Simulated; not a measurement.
Cost and result for the atomization energy of CH6BClSn, SMILES `C[BH][SnH2][Cl]` (10 atoms, 9 bonds).

Z-matrix (Å, degrees):
```
C
B 1 1.545
H 1 1.091 2 117.3
H 1 1.106 2 102.9 3 116.4
H 1 1.093 2 113.6 3 -130.5
Sn 2 2.255 1 122.7 3 -19.5
H 2 1.196 1 120.5 3 164.1
Cl 6 2.351 2 108.2 1 -167.2
H 6 1.710 2 115.9 1 -50.8
H 6 1.711 2 115.0 1 76.8
```

Total charge 0; spin multiplicity 1. Correlated methods include outer-core shells of Sn, which these sets cover unevenly. Sn takes the def2 core potential. The geometry is a stationary point of PBE0-D4/def2-TZVP. It is one conformer, not always the lowest. Program: an electronic-structure code. All runs use 4 threads of an Intel Xeon 6975P-C on a shared host. Times are those of one run each, without the atoms' runs, and a repeat can differ threefold. Electronic energies, without spin–orbit coupling; frozen cores. CCSD(T)/CBS adds CCSD(T) − MP2 in def2-TZVPP to the MP2 limit, and its time is that of the two runs behind it. T1 = 0.012. With those shells the extrapolation isn't a true limit. B3LYP takes the VWN-RPA correlation (the form of Gaussian; ORCA's B3LYP/G). HSE06 is the plane-wave form, built on full-range PBE exchange.

CCSD(T)/CBS is a level of theory with its own doubt, some kJ/mol a heavy atom from the limit and from the frozen cores, so smaller differences don't rank the functionals.

```json
{"level": "LDA (SPW92)/def2-TZVPP", "functions": "238", "wall time": "0.7 s", "atomization (kJ/mol)": "3543.3", "difference from CCSD(T)/CBS": "390.8", "per bond": "43.4"}
{"level": "PBE-D4/def2-TZVPP (with forces)", "functions": "238", "wall time": "1.4 s", "atomization (kJ/mol)": "3167.4", "difference from CCSD(T)/CBS": "14.9", "per bond": "1.7"}
{"level": "PBE0-D4/def2-TZVPP", "functions": "238", "wall time": "1.6 s", "atomization (kJ/mol)": "3147.6", "difference from CCSD(T)/CBS": "-4.9", "per bond": "-0.5"}
{"level": "BHLYP-D4/def2-TZVPP", "functions": "238", "wall time": "1.6 s", "atomization (kJ/mol)": "3095.5", "difference from CCSD(T)/CBS": "-57.0", "per bond": "-6.3"}
{"level": "HSE06-D4/def2-TZVPP", "functions": "238", "wall time": "1.8 s", "atomization (kJ/mol)": "3148.2", "difference from CCSD(T)/CBS": "-4.3", "per bond": "-0.5"}
{"level": "B3LYP-D4/def2-TZVPP (with forces)", "functions": "238", "wall time": "2.4 s", "atomization (kJ/mol)": "3140.4", "difference from CCSD(T)/CBS": "-12.1", "per bond": "-1.3"}
{"level": "CCSD(T)/def2-SVP", "functions": "102", "wall time": "2.8 s", "atomization (kJ/mol)": "2968.0", "difference from CCSD(T)/CBS": "-184.5", "per bond": "-20.5"}
{"level": "B2PLYP/def2-TZVPP", "functions": "238", "wall time": "3 s", "atomization (kJ/mol)": "3102.0", "difference from CCSD(T)/CBS": "-50.5", "per bond": "-5.6"}
{"level": "PBE-QIDH/def2-TZVPP", "functions": "238", "wall time": "3.1 s", "atomization (kJ/mol)": "3131.9", "difference from CCSD(T)/CBS": "-20.6", "per bond": "-2.3"}
{"level": "B97M-V/def2-TZVPP", "functions": "238", "wall time": "3.8 s", "atomization (kJ/mol)": "3196.4", "difference from CCSD(T)/CBS": "43.9", "per bond": "4.9"}
{"level": "MP2/def2-QZVPP", "functions": "446", "wall time": "11 s", "atomization (kJ/mol)": "3124.1", "difference from CCSD(T)/CBS": "-28.4", "per bond": "-3.2"}
{"level": "CCSD(T)/def2-TZVPP", "functions": "238", "wall time": "38 s", "atomization (kJ/mol)": "3075.5", "difference from CCSD(T)/CBS": "-77.0", "per bond": "-8.6"}
{"level": "CCSD(T)/CBS(def2)", "functions": "–", "wall time": "49 s", "atomization (kJ/mol)": "3152.5", "difference from CCSD(T)/CBS": "0.0", "per bond": "0.0"}
```

From PBE to PBE0 (25 % exact exchange), in def2-TZVPP and without D4, the atomization energy moves by −17.0 kJ/mol: exact exchange takes away binding that semilocal exchange gives to molecules. The D4 term adds +32.1 kJ/mol with B3LYP and +16.9 kJ/mol with PBE0; it sums over pairs of atoms, weighted by their polarisabilities, and B3LYP, whose exchange is more repulsive, gets the larger term. At CCSD(T), def2-SVP lies −184.5 kJ/mol from the extrapolated value and def2-TZVPP −77.0 kJ/mol: correlation converges slowly with the basis, and small sets miss more of it in the bonded molecule than in its fragments.

Spin–orbit coupling would lower the free Sn atoms strongly, and the atomization energy with them, by more than many differences here. For some Ge, Se and Sn compounds the MP2-based and the directly extrapolated limit differ by 10 to 25 kJ/mol.
